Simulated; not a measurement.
Energy profile

The step: C₃H₉Ga ([CH3][Ga]([CH3])[CH3]) + H₂ → C₂H₇Ga ([CH3][GaH][CH3]) + CH₄; bonds formed: Ga1–H6, C2–H5; bonds broken: Ga1–C2, H5–H6 (atoms numbered as in the saddle structure below).

```
15
angstrom
Ga 0.0566 -0.3810 0.1928
C -0.1340 1.7916 -0.1862
C -1.7498 -1.1444 0.1617
C 1.8064 -0.9436 -0.4915
H 0.1394 1.0503 1.0859
H 0.3149 0.3017 1.8177
H -0.9980 2.3289 0.2105
H -0.3263 1.6162 -1.2501
H 0.7563 2.4205 -0.1207
H -2.1200 -1.2172 -0.8636
H -1.7592 -2.1464 0.5951
H -2.4374 -0.5172 0.7315
H 1.8098 -0.9463 -1.5840
H 2.5859 -0.2621 -0.1476
H 2.0555 -1.9505 -0.1515
```

Electronic energies by CCSD(T) at an estimated basis limit (MP2 extrapolated from triple and quadruple zeta, plus CCSD(T) − MP2 in triple zeta), on PBE0-D4/def2-TZVP structures; C3H11Ga, singlet; no counterpoise correction. Computed with an electronic-structure code (basis: def2-TZVPP and def2-QZVPP); correlated methods freeze the cores. Filled d shells of the heavier atoms are correlated. The def2 sets are not built for correlating such inner shells, so the correlated values are less sure here. Extrapolation: Hartree–Fock as exp(−7.88 √X), correlation as X^−2.97.

Give the profile in eV, counted from the separated reactants. (An estimate is asked for; the value comes from the calculation.)

By the calculation:
| point | eV |
| --- | --- |
| separated: C3H9Ga (linked as [CH3][Ga]([CH3])[CH3]; Ga1, C2, C3, C4, H7, H8, H9, H10, H11, H12, H13, H14, H15; singlet) + H2 (H5, H6; singlet) | 0.000 |
| start structure | -0.064 |
| saddle | 1.366 |
| end structure | -0.435 |
| separated: C2H7Ga (linked as [CH3][GaH][CH3]; Ga1, C3, C4, H6, H10, H11, H12, H13, H14, H15; singlet) + CH4 (C2, H5, H7, H8, H9; singlet) | -0.329 |

The T1 diagnostic stays at or below 0.012. The end structure is not quite a true minimum (one mode of 49i cm⁻¹).

For scale, one of the runs: CCSD(T)/def2-TZVPP, 295 basis functions, launched by `dft run in.yaml --threads 8 --pin off --events-out ev --progress --plain --max-ram 19148MiB`. Hardware: 8 CPU threads of an Intel Xeon, shared host. Wall time 4.5 min; peak host memory 9.4 GiB.
